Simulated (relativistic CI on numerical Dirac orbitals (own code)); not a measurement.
Crystal-field levels of Sg4+, 6d2

Calculated by Dirac-Coulomb-Breit CI, KLI orbitals optimised for each configuration, model QED (radiative potential, 1s self-energy scaled to tabulated hydrogen-like ionisation energies), one configuration in a parametric crystal field, unscaled Slater integrals (own radial code). With so little scaling, terms lie 10 to 35 % too far apart, which can change the order of excited levels.

Field parameters in Wybourne normalisation: D3d B²₀ = −7Dσ, B⁴₀ = −14Dq − 21Dτ, B⁴₃ = −14√(10/7) Dq. The field is a parameter set, without covalency.

S is read from ⟨S²⟩ = S(S + 1).

Levels (cm⁻¹, degeneracy): 0 (2), 537 (2), 761 (1), 7526 (1), 8568 (2), 9258 (1), 15058 (1), 16090 (2), 17657 (2), 32161 (1), 44930 (1), 46134 (1).

Task: Which field gives this pattern?
A. D3d, 10Dq = 43550, Dσ = 760, Dτ = -40 cm⁻¹
B. D3d, 10Dq = 43550, Dσ = -1200, Dτ = -40 cm⁻¹
C. D3d, 10Dq = 43550, Dσ = 330, Dτ = -40 cm⁻¹
D. D3d, 10Dq = 43550, Dσ = -550, Dτ = -40 cm⁻¹

Result: A. D3d, 10Dq = 43550, Dσ = 760, Dτ = -40 cm⁻¹, ground level with S = 0.95.
